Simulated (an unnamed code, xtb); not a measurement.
Two structures of FGeH3Se

Structure I is `[F][GeH2][SeH]`, a singlet and structure II is a singlet given by its coordinates. Both are isolated molecules in the gas phase, relaxed with PBE0-D3(BJ)/def2-SVP; the shapes shown needn't be the lowest conformers.

I (Å):

```xyz
6

F     0.7234    0.6273    1.2849
Ge   -0.1338    0.4753   -0.2266
Se    0.5925   -1.4157   -1.3834
H    -1.6148    0.3693    0.1573
H     0.2420    1.7002   -1.0680
H    -0.1917   -2.3199   -0.5281
```

II (Å):

```xyz
6

F     0.4215    1.7281   -0.7470
Ge    0.9258    0.9008    0.7541
Se   -0.5848   -1.2501   -0.1084
H    -1.1878   -0.2686   -1.0237
H    -0.4591    1.1614    1.5449
H     0.3267   -1.7325   -1.1598
```

Close contacts (Å): F1–Ge2 1.79, Ge2–Se3 2.77, Ge2–H5 1.62, Se3–H4 1.47, Se3–H6 1.47.

Runs give these differences E(II) − E(I): GFN2-xTB +27.2 kJ/mol; HF/STO-3G +338.0 kJ/mol (at GFN2-xTB geometries); r2SCAN-D4/def2-SVP +122.7 kJ/mol (at GFN2-xTB geometries).

Question: Estimate E(II) − E(I) at the level CCSD(T)/def2-TZVP.

Answer: Calculated at CCSD(T)/def2-TZVP: E(II) − E(I) = +140.4 kJ/mol, so structure I lies lower.

Level by level:

| level | geometry | E(II) − E(I) (kJ/mol) | departure from the last row (kJ/mol) | job, with rough time for the two |
| --- | --- | --- | --- | --- |
| GFN2-xTB | GFN2-xTB | +27.2 | −113.2 | optimisation |
| HF/STO-3G | GFN2-xTB | +338.0 | +197.7 | single point, 0.34 s |
| r2SCAN-D4/def2-SVP | GFN2-xTB | +122.7 | −17.7 | single point, 2.7 s |
| PBE0-D3(BJ)/def2-SVP | PBE0-D3(BJ)/def2-SVP | +125.2 | −15.2 | optimisation, 36 s |
| HF/def2-TZVP | PBE0-D3(BJ)/def2-SVP | +150.3 | +9.9 | part of the CCSD(T) run |
| MP2/def2-TZVP | PBE0-D3(BJ)/def2-SVP | +150.2 | +9.8 | part of the CCSD(T) run |
| CCSD(T)/def2-TZVP | PBE0-D3(BJ)/def2-SVP | +140.4 |  | single point, 67 s |

The levels shown agree on the order. The largest departure from CCSD(T)/def2-TZVP is that of HF/STO-3G, 197.7 kJ/mol.

With harmonic frequencies from PBE0-D3(BJ)/def2-SVP (ideal gas, rigid rotor, one conformer each, 298.15 K, 1 atm): on the last row, ΔE + ΔZPE = +136.0, ΔH = +138.2, ΔG = +132.2 kJ/mol.

The correlated steps freeze 19 core orbitals; the filled d shell of Ge and Se is correlated, in a basis made for valence electrons. Codes used: unnamed code, xtb 6.7.1; the last row on 2 threads of Arm Neoverse V2 on a shared host.
